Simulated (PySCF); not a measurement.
Computed properties of Ti(H)3(SH) (H4STi), SMILES [SH][TiH3], multiplicity 1

Ti(H)3(SH) (H₄STi), SMILES [SH][TiH3], multiplicity 1. Coordinates come from a ωB97X-D3(BJ)/def2-TZVP optimisation. The multiplicity is an assumed one; other spin states were not compared. The values are those of a single conformer. All values are computed for the isolated molecule unless a solvent is named; none is compared with measurement here.

**Structure.** The optimised structure has Cs symmetry. All 12 harmonic modes at ωB97X-D3(BJ)/def2-TZVP (PySCF) are real, so it is a minimum.

**Vibrations.** The strongest infrared lines (harmonic, unscaled, degenerate partners summed) lie at 1774 cm⁻¹ (450 km/mol, H 97 %), 1783 cm⁻¹ (431 km/mol, H 97 %), 611 cm⁻¹ (259 km/mol, H 69 %, Ti 20 %, S 11 %). The softest mode is at 111 cm⁻¹ and the zero-point energy is 16.4 kcal/mol.

**Electronic structure.** CAM-B3LYP/def2-TZVPD (PySCF) places the frontier levels at -9.63 and -1.68 eV, a gap of 7.95 eV, and gives a dipole moment of 0.72 D and a mean polarisability of 67.2 bohr³. PBE/def2-TZVPD (PySCF) at the same geometry gives -7.21 and -4.21 eV, so its gap is 4.95 eV narrower. An orbital gap is neither the optical nor the fundamental gap.

**Excitations.** TDA-B3LYP/def2-TZVPD (PySCF) has S1 at 3.34 eV (371 nm, f = 0.000, dark); the most intense of the 10 singlets computed lies at 3.88 eV (f = 0.01). T1 (TDA) is at 2.99 eV, 0.35 eV under S1. TDA-PBE/def2-TZVPD (PySCF) puts S1 at 3.05 eV. With TDA-B3LYP no vertical singlet excitation falls in the visible range (under 3.1 eV); with TDA-PBE S1 lies just inside it.

**NMR.** GIAO shifts at B3LYP/pcSseg-2 (PySCF) (non-relativistic, atoms alike by connectivity averaged): ¹H from 6.4 to 10.2 ppm against TMS.
